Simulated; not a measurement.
Program: an electronic-structure code. Geometries: PBE0-D4/def2-TZVP. ΔE: electronic, gas phase. CBS: MP2 limit from def2 TZ/QZ plus the TZ coupled-cluster correction, frozen cores. DFT in def2-TZVPP. B3LYP here is the variant with VWN-RPA as its local correlation; programs differ in this. Elements past krypton have def2 core potentials. For Ga, I outer-core shells are correlated without core-valence functions, which leaves a few kJ/mol of doubt a bond. Scalar relativity is left out up to krypton.

`[I][Ga]([I])[I]` + propene → `[I][GaH][I]` + `C=C(C)I`  (formal exchange of groups at a Ga–I bond)

`[I][Ga]([I])[I]`:

```xyz
4

I     1.866    1.132    1.154
Ga    0.000    0.000    0.000
I     0.441   -1.386   -1.994
I    -2.307    0.254    0.840
```

`C=CC`:

Cartesian coordinates in Å:
```
C -0.404 0.264 -1.298
C -0.125 -0.475 -0.234
C 0.361 0.053 1.072
H -0.291 1.344 -1.283
H -0.755 -0.181 -2.222
H -0.255 -1.554 -0.298
H -0.326 -0.212 1.882
H 1.332 -0.379 1.332
H 0.463 1.139 1.050
```

`[I][GaH][I]`:

Cartesian coordinates in Å:
```
I -0.761 1.968 -1.037
Ga -0.103 -0.054 0.229
I 1.591 -1.531 -0.807
H -0.727 -0.382 1.615
```

`C=C(C)I`:

Z-matrix (Å, degrees):
```
C
C 1 1.487
H 1 1.093 2 111.0
H 1 1.093 2 111.0 3 119.0
H 1 1.093 2 110.0 3 -120.5
I 2 2.103 1 114.4 3 -59.4
C 2 1.322 1 126.1 3 120.6
H 7 1.081 2 123.0 1 180.0
H 7 1.086 2 119.3 1 -0.0
```

```csv
level,ΔE (kJ/mol),difference from CCSD(T)/CBS
PBE-D4,159.8,-5.5
r2SCAN-D4,165.1,-0.2
PBE0-D4,168.8,3.5
B3LYP-D4,168.6,3.3
ωB97X-V,164.8,-0.5
ωB97M-V,164.9,-0.4
B2PLYP,168.1,2.8
PBE,159.2,-6.1
r2SCAN,165.0,-0.3
PBE0,167.9,2.6
B3LYP,167.5,2.2
HF/def2-TZVPP,187.6,22.3
MP2/def2-TZVPP,167.3,2.0
SCS-MP2/def2-TZVPP,165.6,0.3
CCSD/def2-TZVPP,168.1,2.8
CCSD(T)/def2-TZVPP,164.7,-0.6
HF/def2-QZVPP,185.6,20.3
MP2/def2-QZVPP,166.9,1.6
SCS-MP2/def2-QZVPP,165.2,-0.1
HF/CBS(def2),185.3,20.0
MP2/CBS(def2),167.9,2.6
CCSD/CBS(def2),168.7,3.4
CCSD(T)/CBS,165.3,0
```

Largest T1 diagnostic among the species: 0.010.

In def2-TZVPP, CCSD(T) changes the Hartree–Fock value by −22.8 kJ/mol (the triples alone add −3.4 kJ/mol) and MP2 changes it by −20.3 kJ/mol. From PBE to PBE0 (25 % exact exchange), in def2-TZVPP and without D4, ΔE moves by +8.6 kJ/mol.

CCSD(T)/CBS has its own doubt, a few kJ/mol and more with outer-core shells, so smaller differences from it don't rank the levels.

Wall-clock times of runs on species here (4 to 9 atoms): PBE-D4/def2-TZVPP single point (4 runs), 1.1 to 2.5 s each; r2SCAN-D4/def2-TZVPP single point (4 runs), 1.8 to 5.5 s each; B97M-V/def2-TZVPP single point (3 runs), 3.1 to 9.5 s each; wB97M-V/def2-TZVPP single point (4 runs), 3.3 to 14 s each; PBE0-D4/def2-TZVP relaxation (4 runs), 13 to 24 s each; CCSD(T)/def2-TZVPP single point (4 runs), 11 s to 1.9 min each. They ran on 2 to 4 threads of various Arm Neoverse and Intel Xeon processors (where recorded). Some hosts were shared, and the program was a development build.
